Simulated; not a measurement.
H3AlN, SMILES `[NH+][AlH2]` (charge 1, multiplicity 3).

Cartesian coordinates (Å):
SMILES: [NH+][AlH2]
```xyz
5

N      1.1452    -0.0608     0.0156
Al    -0.8352     0.0441    -0.0111
H      2.1734    -0.1148     0.0290
H     -1.3225    -1.4345     0.0540
H     -1.1610     1.5660    -0.0875
```
Charge +1, spin multiplicity 3.

Task: Give the CASSCF energy and the corrected energy for frozen-core SC-NEVPT2@CASSCF(2e,2o)/cc-pVTZ // PBE0-D3(BJ)/def2-TZVP.

Result: 
The CASSCF energy is -297.8169 Ha, the same as the ROHF energy, since a triplet in (2e,2o) is a single configuration with both active orbitals singly occupied. The corrected energy is -298.0275 Ha.
